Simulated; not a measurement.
Sg4+, 102 electrons, occupied as [Rn] 5f14 6d2 (the NIST ground configuration). Method: scalar-relativistic Kohn-Sham, TASK exchange with Perdew-Wang LDA correlation, spin-unpolarised, spherical densities, finite nucleus; meta-GGA in the generalised Kohn-Sham scheme; Fermi nuclear charge, rms radius 5.97 fm (estimated from 0.836 A^(1/3) + 0.57 fm); computed with a radial shooting solver on a logarithmic mesh with Libxc functionals.

Local quantities along the radius. ELF = 1/(1 + alpha^2) is the electron localisation function; alpha = (tau - tau_W)/tau_unif compares the Pauli kinetic energy density with that of the uniform gas; r v_xc is r times the local exchange-correlation potential (hartree bohr, multiplicative part alone); s = |grad rho|/(2 (3 pi^2)^(1/3) rho^(4/3)) is the reduced gradient; -r V(r) is the screened charge that the Kohn-Sham potential presents (atomic units). tau is taken from the large components.

| r (bohr) | ELF | alpha | r v_xc | s | -r V(r) |
|---|---|---|---|---|---|
| 0.001044 | 1.000 | 0.01934 | -0.3168 | 0.9403 | 105.3 |
| 0.001438 | 0.999 | 0.02515 | -0.3322 | 0.8338 | 104.9 |
| 0.001965 | 0.999 | 0.03436 | -0.3536 | 0.7634 | 104.5 |
| 0.002706 | 0.997 | 0.05101 | -0.3749 | 0.7226 | 103.8 |
| 0.003726 | 0.993 | 0.08353 | -0.3936 | 0.7120 | 103.0 |
| 0.005091 | 0.977 | 0.1519 | -0.4474 | 0.7295 | 101.9 |
| 0.007011 | 0.908 | 0.3189 | -0.6393 | 0.7659 | 100.7 |
| 0.009578 | 0.669 | 0.7029 | -0.6964 | 0.7728 | 98.90 |
| 0.01319 | 0.372 | 1.299 | -0.6027 | 0.6316 | 96.42 |
| 0.01816 | 0.387 | 1.258 | -0.7661 | 0.3662 | 93.51 |
| 0.02481 | 0.643 | 0.7449 | -0.9270 | 0.2870 | 89.90 |
| 0.03417 | 0.749 | 0.5789 | -1.083 | 0.3866 | 85.31 |
| 0.04669 | 0.539 | 0.9240 | -1.139 | 0.4784 | 79.87 |
| 0.06429 | 0.357 | 1.343 | -1.178 | 0.2882 | 73.24 |
| 0.08854 | 0.639 | 0.7519 | -1.463 | 0.2200 | 65.73 |
| 0.121 | 0.618 | 0.7854 | -1.601 | 0.4010 | 57.56 |
| 0.1666 | 0.332 | 1.418 | -1.499 | 0.2718 | 48.47 |
| 0.2294 | 0.665 | 0.7090 | -1.859 | 0.2134 | 39.47 |
| 0.3134 | 0.579 | 0.8522 | -1.873 | 0.4909 | 31.13 |
| 0.4316 | 0.316 | 1.472 | -1.605 | 0.3048 | 23.32 |
| 0.5896 | 0.644 | 0.7438 | -1.888 | 0.2855 | 16.89 |
| 0.8119 | 0.509 | 0.9820 | -1.819 | 0.4636 | 11.56 |
| 1.118 | 0.492 | 1.016 | -1.697 | 0.5333 | 8.116 |
| 1.528 | 0.512 | 0.9772 | -1.555 | 0.8150 | 6.307 |
| 2.104 | 0.222 | 1.874 | -0.7268 | 1.562 | 4.874 |
| 2.897 | 0.024 | 6.387 | -0.05222 | 3.308 | 4.070 |
| 3.958 | 0.002 | 25.04 | -0.1808 | 8.558 | 4.182 |
| 5.45 | 0.000 | 217.4 | -0.1006 | 37.12 | 4.101 |

On this mesh the ELF has minima near r = 0.015, 0.064, 0.17, 0.43, 0.95 bohr, which separate the shells, and maxima near 0.034 (0.75), 0.10 (0.70), 0.27 (0.70), 0.59 (0.64), 1.3 (0.53).

The calculation behind this took 0.25 s of wall time on one thread of Arm Neoverse N1. The host was shared with other jobs.
